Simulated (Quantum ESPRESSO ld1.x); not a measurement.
Species: Lr18+. Configuration: [Hg] 5f5.

All-electron calculation, Dirac Kohn-Sham, PW91, spin-unpolarised, spherical densities, point nucleus; open shells fill j = l - 1/2 first. Program: ld1.x of Quantum ESPRESSO 7.5.

Energy parts (eV):
total: -1025420
kinetic: 1364809
electron-nucleus: -2715596
Hartree: 341204
exchange-correlation: -15838

Orbitals (lengths in bohr, moments of r in powers of bohr):
\begin{tabular}{lrrr}
orbital & occ. & eigenvalue (eV) & <r> \\ \hline
1s1/2 & 2 & -154251.613 & 0.01138 \\
2s1/2 & 2 & -30448.968 & 0.04689 \\
2p1/2 & 2 & -29450.765 & 0.03730 \\
2p3/2 & 4 & -22603.216 & 0.04918 \\
3s1/2 & 2 & -8241.115 & 0.1231 \\
3p1/2 & 2 & -7792.799 & 0.1149 \\
3p3/2 & 4 & -6168.207 & 0.1360 \\
3d3/2 & 4 & -5501.958 & 0.1165 \\
3d5/2 & 6 & -5198.457 & 0.1225 \\
4s1/2 & 2 & -2514.214 & 0.2648 \\
4p1/2 & 2 & -2306.891 & 0.2616 \\
4p3/2 & 4 & -1858.585 & 0.3013 \\
4d3/2 & 4 & -1543.359 & 0.2940 \\
4d5/2 & 6 & -1465.359 & 0.3051 \\
4f5/2 & 6 & -1050.739 & 0.2861 \\
4f7/2 & 8 & -1028.601 & 0.2913 \\
5s1/2 & 2 & -875.814 & 0.5292 \\
5p1/2 & 2 & -788.212 & 0.5420 \\
5p3/2 & 4 & -664.183 & 0.6169 \\
5d3/2 & 4 & -536.470 & 0.6549 \\
5d5/2 & 6 & -517.081 & 0.6764 \\
5f5/2 & 5 & -365.649 & 0.7644 \\
5f7/2 & 0 & -361.372 & 0.7749 \\
6s1/2 & 2 & -396.604 & 0.9980 \\
\end{tabular}

The highest occupied level is 5f5/2 at -365.65 eV. For comparison, the ionisation energy in NIST's Atomic Spectra Database is 403 eV (theoretical). In exact Kohn-Sham theory the highest level is minus the ionisation energy, but local and semilocal functionals leave it too shallow, through self-interaction and a potential that decays too fast; potentials with the right tail come closer. Summed over all electrons, <r^2> = 17.02 bohr^2, which gives a Langevin (diamagnetic) susceptibility term of -13.5 x 10^-6 cm^3/mol.

Beside tabulated values, note that spin-unpolarised runs miss the spin-polarisation part of the exchange energy of open shells.

Time and hardware: the run behind this took 1.9 s of wall time on one thread (processor not recorded).
